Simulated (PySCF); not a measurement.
# Vertical ionisation of several complexes

Computed with PySCF 2.14.0, PBE0, def2-SVP on the ligands and scalar-relativistic core potentials on the metal (def2; Stuttgart 1997 for actinides; CRENBL for Ra), no spin-orbit coupling, vacuum. One electron is taken off at the relaxed geometry; the lower of the one or two spin states computed is given. Charges are Mulliken's.

```csv
compound,state,point group,M–first ligand (Å),ionisation energy (eV),−ε(HOMO) (eV),state after,change of charge on M (e),spin on M after (e)
Pb(CH3)2,singlet,C2v,2.306,7.95,5.94,doublet,0.43,0.41
PbH4,singlet,Td,1.757,11.17,8.86,doublet,0.28,0.22
No(NC)2,singlet,C2v,2.226,9.46,7.54,doublet,0.24,0.02
LaO(OH),singlet,Cs,1.947,8.10,6.08,doublet,0.59,0.06
TlSF,singlet,C∞v,2.250,9.46,7.27,doublet,0.38,0.01
```

What follows for compound YCl3(NH3), state singlet, point group C3v, M–first ligand (Å) 2.467?

ionisation energy (eV): 10.36, −ε(HOMO) (eV): 8.44, state after: doublet, change of charge on M (e): 0.19, spin on M after (e): -0.10.

One start shape was tried for each compound. Distances are means of the shortest metal–ligand contacts. Open shells may have lower solutions than those found. Not shown here to be minima: No(NC)2. Ligands: NC cyanide bound by N. Where the spin on M lies well between 0 and 1 the hole is shared, which such functionals overdo.

Cost: 18 timed runs behind this (inputs of 3 to 9 atoms) took 0.6 s to 2.1 min of wall time each (median 8.2 s), on 2 to 4 threads of various AMD EPYC, Arm Neoverse and Intel Xeon processors. The hosts were shared with other jobs, which can slow a run.
